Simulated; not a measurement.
Species: SbF3, charge 0, multiplicity 3. 
Coordinates optimised at B3LYP-D3(BJ)/def2-TZVP:
```xyz
4

Sb     0.0798     0.0639     0.0272
F     -1.3620    -1.0901    -0.4643
F     -0.7420     1.8500     0.1777
F      1.6519    -1.1218     0.1325
```
Charge 0, spin multiplicity 3.

Parts of the frozen-core correlation energy in def2-TZVPP (hartree). Frozen orbitals: 12; correlated occupied orbitals by spin: 14 and 12; virtual: 117 and 119.

```tsv
term	value
reference (HF)	-537.68296
MP2 opposite-spin	-0.63070
MP2 same-spin	…
CCSD correlation	-0.86187
(T)	…
T1 diagnostic	0.019
largest doubles amplitude	…
<S^2> of the reference	2.037
```

Q: What belongs in the gaps?

A: 
- MP2 same-spin, value: -0.23200
- (T), value: -0.02866
- largest doubles amplitude, value: 0.033
